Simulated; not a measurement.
Program: an electronic-structure code. Geometries: PBE0-D4/def2-TZVP. ΔE: electronic, gas phase. CBS: MP2 limit from def2 TZ/QZ plus the TZ coupled-cluster correction, frozen cores. DFT in def2-TZVPP. For Ge outer-core shells are correlated without core-valence functions, which leaves a few kJ/mol of doubt a bond. Scalar relativity is left out up to krypton. Each species was taken in one conformer, which may not be the lowest.

Reaction (formal exchange of groups at a Ge–Si bond): `[GeH3][SiH2][GeH3]` + `FCC(F)Cl` → `FC[CH](Cl)[GeH3]` + `F[SiH2][GeH3]`

CCSD(T)/CBS gives -1.61 eV.

Problem. Another level gave -1.47 eV. Which?
A. PBE0-D4/def2-TZVPP
B. r2SCAN/def2-TZVPP
C. ωB97X-V/def2-TZVPP
D. CCSD/def2-TZVPP

Solution. C. ωB97X-V -1.47, PBE0-D4 -1.34, CCSD/def2-TZVPP -1.56, r2SCAN -1.41 eV.

Largest T1 diagnostic among the species: 0.012.

From PBE to PBE0 (25 % exact exchange), in def2-TZVPP and without D4, ΔE moves by −0.06 eV.

CCSD(T)/CBS has its own doubt, a few kJ/mol and more with outer-core shells, so smaller differences from it don't rank the levels.

Wall-clock times of runs on species here (8 to 11 atoms): PBE0-D4/def2-TZVPP single point (4 runs), 2.1 to 6.5 s each; PBE0-D4/def2-TZVP vibrational analysis (3 runs), 70 s to 2.2 min each. They ran on 2 to 4 threads of AMD EPYC 7R13 or Intel Xeon Platinum 8488C (where recorded). Some hosts were shared, and the program was a development build.
